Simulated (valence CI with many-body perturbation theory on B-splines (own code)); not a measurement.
# Ds⁷⁸⁺: electric-dipole lines

Calculated by relativistic CI+MBPT: four valence electrons over a frozen Dirac-Fock core [Ar] 3d10, radial functions for each j: 11 s, 11 p, 9 d, 7 f, 5 g, 2 h, 1 i, with the one-electron correlation potential Σ1, the two-electron term Σ2, the three-electron term Σ3, Breit, model QED; selected CI, second order for the rest (own B-spline code, finite nucleus).

The last digits are not significant, and no measured levels were compared; by estimate large intervals hold to a few tenths of a per cent, small ones and those within an open d or f shell to about a per cent.

Lines 151 to 200 of 260 in falling wavelength, among levels below 2463.1 eV, chosen from the strongest by gf and those to the six lowest levels. Wavelengths and rates use the calculated energies. Electric multipoles are in the length gauge, E1 and E2 with the static RPA response of the core. Weak lines are less certain than strong ones. Lines between different terms over intervals too small for the method are left out, as are lines whose strength nearly cancels. The highest levels of a list are the least certain.

Levels are named by their leading jj configuration (3d3/2^4 stands for four electrons in 3d with j = 3/2), which in mixed levels can hold well under half, so a name can repeat and another be missing. Letters in brackets count levels of one name in rising energy.

```tsv
λ vac (Å)	Upper	Lower	A (s⁻¹)	log gf	Branch %
11.54	(4s 4p1/2 4p3/2 4d3/2) J=2 [d]	(4s^2 4p1/2 4d3/2) J=1	2.69e+13	0.43	45.1
11.53	(4p1/2^2 4p3/2^2) J=0	(4s 4p1/2^2 4p3/2) J=1	2.03e+13	-0.39	98.9
11.51	(4p1/2^2 4p3/2 4d3/2) J=1	(4s 4p1/2^2 4d3/2) J=2	3.07e+12	-0.74	22.4
11.51	(4s 4p1/2 4p3/2 4d3/2) J=0 [b]	(4s^2 4p1/2 4d3/2) J=1	1.86e+13	-0.43	34.1
11.50	(4s 4p1/2 4p3/2^2) J=1 [a]	(4s^2 4p1/2 4p3/2) J=2	6.06e+11	-1.44	2.9
11.50	(4p1/2^2 4p3/2 4d3/2) J=3	(4s 4p1/2^2 4d3/2) J=2	1.73e+13	0.38	97.0
11.50	(4s 4p1/2^2 4p3/2) J=1	(4s^2 4p1/2^2) J=0	1.49e+13	-0.05	98.9
11.49	(4s 4p1/2 4p3/2 4d3/2) J=3 [b]	(4s^2 4p1/2 4d3/2) J=2	1.35e+13	0.27	45.6
11.49	(4s 4p1/2 4p3/2^2) J=2 [b]	(4s^2 4p1/2 4p3/2) J=2	2.61e+13	0.41	98.5
11.48	(4p1/2^2 4p3/2 4d3/2) J=0	(4s 4p1/2^2 4d3/2) J=1	1.09e+13	-0.67	97.3
11.47	(4s 4p1/2 4p3/2 4d3/2) J=1 [b]	(4s^2 4p1/2 4d3/2) J=2	1.37e+13	-0.09	44.3
11.46	(4s 4p1/2 4p3/2^2) J=1 [b]	(4s^2 4p1/2 4p3/2) J=2	2.37e+13	0.15	72.7
11.45	(4s 4p1/2 4p3/2 4d5/2) J=2 [c]	(4s^2 4p1/2 4d5/2) J=3	1.50e+13	0.17	77.6
11.45	(4s 4p1/2 4p3/2 4d5/2) J=1 [c]	(4s^2 4p1/2 4d5/2) J=2	7.97e+12	-0.33	76.2
11.45	(4s 4p1/2 4p3/2 4d3/2) J=2 [c]	(4s^2 4p1/2 4d3/2) J=2	2.21e+12	-0.66	5.6
11.43	(4s 4p1/2 4p3/2 4d3/2) J=1 [c]	(4s^2 4p1/2 4d3/2) J=2	1.42e+13	-0.08	45.5
11.43	(4p1/2^2 4p3/2^2) J=2	(4s 4p1/2^2 4p3/2) J=2	9.24e+12	-0.04	43.8
11.43	(4s 4p1/2 4p3/2 4d3/2) J=3 [c]	(4s^2 4p1/2 4d3/2) J=2	1.42e+13	0.29	45.5
11.43	(4p1/2^2 4p3/2 4d3/2) J=1	(4s 4p1/2^2 4d3/2) J=1	1.01e+13	-0.22	74.0
11.43	(4s 4p1/2 4p3/2 4d5/2) J=3 [d]	(4s^2 4p1/2 4d5/2) J=3	1.64e+13	0.35	82.0
11.43	(4s 4p1/2 4p3/2^2) J=1 [a]	(4s^2 4p1/2 4p3/2) J=1	1.98e+13	0.07	96.5
11.42	(4s 4p1/2 4p3/2 4d5/2) J=2 [c]	(4s^2 4p1/2 4d5/2) J=2	2.14e+12	-0.68	11.1
11.41	(4s 4p1/2 4p3/2^2) J=2 [b]	(4s^2 4p1/2 4p3/2) J=1	3.01e+11	-1.53	1.1
11.40	(4s 4p1/2 4p3/2 4d5/2) J=2 [d]	(4s^2 4p1/2 4d5/2) J=3	6.96e+12	-0.17	28.1
11.38	(4s 4p1/2 4p3/2^2) J=1 [b]	(4s^2 4p1/2 4p3/2) J=1	8.81e+12	-0.29	27.1
11.37	(4s 4p1/2 4p3/2 4d5/2) J=2 [d]	(4s^2 4p1/2 4d5/2) J=2	1.35e+13	0.12	54.6
11.29	(4s 4p1/2 4p3/2 4d3/2) J=1 [a]	(4s 4p1/2^2 4p3/2) J=1	3.10e+08	-4.75	0.0
11.28	(4s 4p1/2 4p3/2 4d3/2) J=0 [a]	(4s 4p1/2^2 4p3/2) J=1	3.18e+12	-1.22	96.5
11.27	(4s 4p1/2 4p3/2 4d3/2) J=2 [a]	(4s 4p1/2^2 4p3/2) J=1	1.43e+12	-0.86	28.4
11.20	(4s 4p1/2 4p3/2 4d3/2) J=1 [d]	(4s^2 4p1/2 4d3/2) J=2	3.42e+11	-1.72	0.6
11.18	(4s 4p1/2 4p3/2 4d3/2) J=2 [d]	(4s^2 4p1/2 4d3/2) J=2	3.70e+12	-0.46	6.2
11.05	(4s 4p1/2 4p3/2 4d3/2) J=1 [a]	(4s 4p1/2^2 4p3/2) J=2	3.30e+11	-1.74	46.8
11.04	(4s 4p1/2 4p3/2 4d3/2) J=2 [a]	(4s 4p1/2^2 4p3/2) J=2	2.53e+12	-0.64	50.1
10.99	(4s 4p1/2 4p3/2 4d3/2) J=3 [a]	(4s 4p1/2^2 4p3/2) J=2	5.23e+11	-1.18	46.1
10.95	(4s 4p1/2 4p3/2 4d3/2) J=2 [b]	(4s 4p1/2^2 4p3/2) J=1	3.71e+11	-1.48	1.9
10.89	(4s 4p1/2 4p3/2 4d3/2) J=1 [b]	(4s 4p1/2^2 4p3/2) J=1	1.10e+12	-1.23	3.5
10.86	(4s 4p1/2 4p3/2 4d3/2) J=2 [c]	(4s 4p1/2^2 4p3/2) J=1	1.40e+11	-1.91	0.4
10.80	(4s^2 4d3/2^2) J=2	(4s^2 4p1/2 4d3/2) J=1	3.98e+13	0.54	55.3
10.79	(4s^2 4d3/2 4d5/2) J=3	(4s^2 4p1/2 4d5/2) J=3	1.05e+13	0.11	53.3
10.77	(4s^2 4d3/2 4d5/2) J=3	(4s^2 4p1/2 4d5/2) J=2	8.54e+12	0.02	43.1
10.73	(4s 4p1/2 4p3/2 4d3/2) J=2 [b]	(4s 4p1/2^2 4p3/2) J=2	4.53e+12	-0.41	22.7
10.70	(4s^2 4p3/2 4d3/2) J=2	(4s^2 4p1/2 4p3/2) J=2	2.61e+13	0.35	60.2
10.68	(4s 4p1/2 4p3/2 4d3/2) J=3 [b]	(4s 4p1/2^2 4p3/2) J=2	1.60e+13	0.28	54.0
10.68	(4s^2 4p3/2 4d3/2) J=3	(4s^2 4p1/2 4p3/2) J=2	2.76e+13	0.52	99.9
10.66	(4s 4p1/2 4p3/2 4d3/2) J=1 [b]	(4s 4p1/2^2 4p3/2) J=2	1.57e+13	-0.09	50.8
10.66	(4s^2 4p3/2 4d3/2) J=1	(4s^2 4p1/2 4p3/2) J=2	4.41e+12	-0.65	12.1
10.64	(4s^2 4d3/2^2) J=0	(4s^2 4p1/2 4d3/2) J=1	7.31e+13	0.09	99.9
10.64	(4s 4p1/2 4p3/2 4d3/2) J=2 [c]	(4s 4p1/2^2 4p3/2) J=2	3.64e+13	0.49	92.5
10.64	(4s 4p1/2 4p3/2 4d3/2) J=1 [d]	(4s 4p1/2^2 4p3/2) J=1	4.61e+13	0.37	75.4
10.63	(4s^2 4p3/2 4d3/2) J=2	(4s^2 4p1/2 4p3/2) J=1	1.72e+13	0.16	39.7
```

Problem. How does gf follow from A for the line at 11.47 Å?

Solution. gf = 1.4992 × (2J+1)_upper × A / σ², with σ = 8714632 cm⁻¹ and 2J+1 = 3: gf = 0.814.

The run behind this took 3 min on one thread of Arm Neoverse V2. The host was shared, so the time is rough.
